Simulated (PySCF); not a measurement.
Cost against size for one kind of job: delta-SCF UKS SCAN, pcX-2 on the ionised atom, pcseg-1 elsewhere, spin-free X2C in PySCF 2.14.0. Hardware: one thread, Arm Neoverse V1 (shared host). Times come from a shared host and carry two figures at best.

```csv
species (SMILES),atoms,electrons,basis functions,SCF cycles,core holes,wall time
[H][Al]([H])([H])<-[OH2],7,26,99,35,3,?
C[SiH2]C#N,9,38,127,78,5,17 s
COCC[S-],12,50,151,97,6,42 s
CCC(F)(F)C#N,12,54,154,115,6,?
CCC(C)(F)F,14,50,155,81,5,36 s
```

Problem. Estimate the withheld figures.

Solution. `[H][Al]([H])([H])<-[OH2]`: 5.1 s; `CCC(F)(F)C#N`: 59 s.

Problem. Which species took longest, and how many times the shortest run?

Solution. `CCC(F)(F)C#N`, at 59 s: about 12 times the shortest (5.1 s).

***

Cost against size for one kind of job: GIAO PBE0/pcSseg-1 NMR shielding, non-relativistic, gas phase in PySCF; work: shieldings, ring-centre shieldings, charges and field gradients. Hardware: an Arm Neoverse N1 with one thread, on a shared host. Other jobs ran on the host; a repeat could differ by tens of per cent or more.

| species (SMILES) | atoms | electrons | basis functions | SCF cycles | wall time |
| --- | --- | --- | --- | --- | --- |
| C[C@@H](C#N)[C@@]1(F)S[C@@H]1F | 14 | 76 | 185 | 14 | 47 s |
| [PH3+][BH2-]c1ccccn1 | 17 | 66 | 188 | 14 | ? |
| ClC[SiH]1OCCCO1 | 17 | 80 | 195 | 13 | 53 s |
| C[C@@H](CCl)Cc1ncns1 | 19 | 92 | 229 | 16 | 93 s |
| Cc1cpc(N(C)C)cn1 | 21 | 82 | 232 | 14 | ? |

Task: Estimate the withheld figures.

Result: `[PH3+][BH2-]c1ccccn1`: 49 s; `Cc1cpc(N(C)C)cn1`: 90 s.
